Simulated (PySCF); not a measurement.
## Og¹⁰⁶⁺ (oganesson, charge +106): Hartree-Fock from Schrödinger to Dirac-Coulomb-Breit

Occupied: 1s1/2, 2s1/2, 2p1/2, 2p3/2, 3s1/2. Hartree-Fock calculated with PySCF 2.14 in an even-tempered Gaussian basis (15 s from 25 bohr⁻², ratio 2.7; 14 p from 31 bohr⁻², ratio 2.7), Gaussian nucleus throughout. NR is non-relativistic, sf-X2C the spin-free one-electron X2C Hamiltonian, X2C adds the bare one-electron spin-orbit term, X2C-SNSO screens it by Boettger's factors, DC is four-component Dirac-Coulomb, and the Gaunt and Breit terms are added at first order (total energies over the DC spinors, levels after relaxing the spinors in that mean field). QED terms are absent. Levels marked empty are virtual spinors of this ion; the basis has s and p functions only, so 3d, which can lie below the n = 4 levels, is absent.

```json
{"Hamiltonian": "NR", "E (hartree)": "-28163.0754", "E − E(DC) (hartree)": "7487.8401", "CPU seconds": "0.24"}
{"Hamiltonian": "sf-X2C", "E (hartree)": "-35167.7888", "E − E(DC) (hartree)": "483.1267", "CPU seconds": "0.18"}
{"Hamiltonian": "X2C", "E (hartree)": "-35619.9695", "E − E(DC) (hartree)": "30.9460", "CPU seconds": "0.18"}
{"Hamiltonian": "X2C-SNSO", "E (hartree)": "-35599.5275", "E − E(DC) (hartree)": "51.3880", "CPU seconds": "0.18"}
{"Hamiltonian": "DC", "E (hartree)": "-35650.9154", "E − E(DC) (hartree)": "0.0000", "CPU seconds": "8.1"}
{"Hamiltonian": "DC+Gaunt", "E (hartree)": "-35572.7252", "E − E(DC) (hartree)": "78.1902", "CPU seconds": "13"}
{"Hamiltonian": "DC+Breit", "E (hartree)": "-35578.7204", "E − E(DC) (hartree)": "72.1950", "CPU seconds": "36"}
```

```
   level (eV)         NR     sf-X2C        X2C   X2C-SNSO         DC   DC+Gaunt   DC+Breit
        1s1/2  -181197.6  -235550.7  -235176.7  -235193.8  -235801.8  -234549.0  -234620.0
        2s1/2   -42357.4   -59051.5   -58953.1   -58957.4   -59086.6   -58910.1   -58927.5
        2p1/2   -41710.8   -46141.2   -58419.0   -58054.0   -58237.5   -57942.5   -57960.5
        2p3/2   -41710.8   -46141.2   -43001.6   -43048.3   -43103.7   -42966.7   -42987.2
        3s1/2   -18125.7   -23386.8   -23368.0   -23368.8   -23400.3   -23352.1   -23358.3
3p1/2 (empty)   -17738.9   -19577.2   -22923.0   -22828.6   -22877.5   -22803.3   -22810.4
3p3/2 (empty)   -17738.9   -19577.2   -18667.4   -18681.1   -18694.2   -18658.0   -18665.5
4s1/2 (empty)    -9922.5   -12047.2   -12039.9   -12040.2   -12052.0   -12034.1   -12036.8
```

```tsv
interval (eV)	X2C	X2C-SNSO	DC	DC+Gaunt	DC+Breit
2p3/2 − 2p1/2	15420	15010	15130	14980	14970
3p3/2 − 3p1/2	4256	4148	4183	4145	4145
```

Weight of the small component: 1s1/2 0.236, 2s1/2 0.0601, 2p1/2 0.0611, 2p3/2 0.0446, 3s1/2 0.0235, 3p1/2 0.0234, 3p3/2 0.0189, 4s1/2 0.0119.

The whole ladder took 60 s of wall time on 1 thread of Neoverse-V2 (shared host), launched as `OMP_NUM_THREADS=1 python relrun3.py TASK.json OUT` (a driver that calls PySCF for each Hamiltonian).
